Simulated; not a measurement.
Reactions of `[SiH3]SC[SiH2]Cl`.

Computed with an electronic-structure code on PBE0-D4/def2-TZVP structures; ΔE is electronic, products minus reactants. CCSD(T)/CBS is the MP2 limit (def2-TZVPP, def2-QZVPP) plus CCSD(T) − MP2 in def2-TZVPP, frozen cores. This one scheme is used for every species. Functionals use def2-TZVPP. Each species was taken in one conformer, which may not be the lowest.

```tsv
reaction	r2SCAN-D4 (kJ/mol)	HF/CBS(def2) (kJ/mol)	CCSD(T)/CBS(def2) (kJ/mol)
`[SiH3]SC[SiH2]Cl` + `CC(=O)O` → `CC(=O)O[SiH2]Cl` + `CS[SiH3]`	-91	-112	-91
`[SiH3]SC[SiH2]Cl` + NH₃ → `NCS[SiH3]` + `[SiH3]Cl`	77	57	80
`[SiH3]SC[SiH2]Cl` + `CN[SiH2]F` → `CN([SiH2]F)[SiH2]Cl` + `CS[SiH3]`	-69	-78	-69
`[SiH3]SC[SiH2]Cl` + CH₃OH → `COCS[SiH3]` + `[SiH3]Cl`	52	46	60
`[SiH3]SC[SiH2]Cl` + H₂ → `C[SiH2]Cl` + `[SiH3]S`	-85	-119	-82
`[SiH3]SC[SiH2]Cl` + `CC(=N)O` → `N=C(O)C[SiH2]Cl` + `CS[SiH3]`	-5	-10	-2
`[SiH3]SC[SiH2]Cl` + `S[Si](Cl)(Cl)Cl` → `Cl[SiH2]S[Si](Cl)(Cl)Cl` + `CS[SiH3]`	-71	-65	-68
`[SiH3]SC[SiH2]Cl` + H₂O → `OC[SiH2]Cl` + `[SiH3]S`	46	30	57
```

Largest T1 diagnostic: 0.015, for `CC(=O)O`.

Wall-clock times of runs on species here: PBE0-D4/def2-TZVP vibrational analysis (15 runs), 0.15 s to 3.6 min each. They ran on 2 to 4 threads of various AMD EPYC, Arm Neoverse and Intel Xeon processors (where recorded). Some shared hosts; development build.
